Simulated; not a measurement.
The table gives one normalised radial function P(r) = r R(r) of U5+ in [Rn] 5f1 (r in bohr). Method: scalar-relativistic Kohn-Sham, BLYP, spin-polarised, spherical densities, point nucleus; open shells are filled with parallel spins first (spin-orbit coupling, left out, can overturn this in heavy ions); computed with a radial shooting solver on a logarithmic mesh with Libxc functionals.

r	P
0.002341	0.0002
0.003122	0.0005
0.004197	0.0011
0.005598	0.0024
0.007526	0.0053
0.01004	0.0109
0.0135	0.0228
0.018	0.0452
0.02401	0.0860
0.03228	0.1569
0.04305	0.2599
0.05788	0.3876
0.0772	0.4815
0.103	0.4474
0.1384	0.1774
0.1846	-0.2813
0.2482	-0.6652
0.3311	-0.5637
0.4416	0.0981
0.5937	0.9169
0.7919	1.2525
1.065	0.9763
1.42	0.4884
1.909	0.1472
2.546	0.0259
3.396	0.0022
4.566	0.0001

Which n and l does it have? It may be an empty orbital.

Answer. n = 5, l = 2: the number of nodes gives n - l - 1 = 2, the rise at small r (about r^(l+1), flatter next to the nucleus through relativity) gives l, and the extent must fit the shell. The curve is that of 5d down; the table hardly tells the two spins apart. 5d down: eigenvalue -153.71 eV, 2 radial nodes at r = 0.156, 0.427 bohr, <r> = 0.875 bohr, 90 % of the charge inside 1.27 bohr.

Run time: the calculation behind this took 0.46 s on one thread (processor not recorded).
